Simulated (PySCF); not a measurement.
**What settings do to a single point of OsO2Cl2**

The sound run of OsO2Cl2 (singlet) uses PySCF 2.14.0, RKS r2SCAN, Os def2-SVP with ECP60, O def2-SVP, Cl def2-SVP; non-relativistic Hamiltonian with scalar-relativistic core potentials where named; density fitting; no spin-orbit coupling, grid (50, 194), threshold 1e-8 Eh and 55 cycles, at the relaxed geometry:

```xyz
5

Os    0.2585    0.2585    0.0000
O     1.4522    0.1507    1.2003
O     0.1507    1.4522   -1.2003
Cl   -1.7820   -0.0256    0.9463
Cl   -0.0256   -1.7820   -0.9463
```

There Os1 has a Mulliken charge of 0.93 e and the dipole about the centre of mass is 0.36 D. Each run below changes one thing and starts from free metal ions and neutral atoms unless it says otherwise; with 55 cycles, smearing, a level shift and second-order steps follow where DIIS fails, and their cycles count. Energy shifts count from the sound run.

```
                                          change        outcome  cycles  energy shift (eV)  largest force component (eV/Å)  charge on Os1 (e)  dipole about the centre of mass (D)
charge changed by +4, spin kept, limit 97 cycles  not converged      97                  –                               –                  –                                    –
```

Q: One further run converged with energy shift (eV) -0.0941, largest force component (eV/Å) 0.11, charge on Os1 (e) 0.93, dipole about the centre of mass (D) 0.36. Which change was it?
A. threshold 1e-05
B. grid (40, 110)
C. start from a density of up to 30 smeared cycles (not counted)

A: B.

Q: And the other changes listed?

A: 
```csv
change,outcome,cycles,energy shift (eV),largest force component (eV/Å),charge on Os1 (e),dipole about the centre of mass (D)
threshold 1e-05,converged,12,0.0000,0.01,0.93,0.36
start from a density of up to 30 smeared cycles (not counted),converged,10,0.0000,0.01,0.93,0.36
```

Forces carry noise of the integration grid, about 0.01 to 0.03 eV/Å.

No frequency check is given that shows the relaxed geometry to be a minimum.

Timing: 6 timed runs behind this (inputs of 5 atoms; 1 unconverged or failed) lasted 3.9 to 45 s of wall time each (median 12 s), on 2 threads of Arm Neoverse V1. The hosts were shared with other jobs.
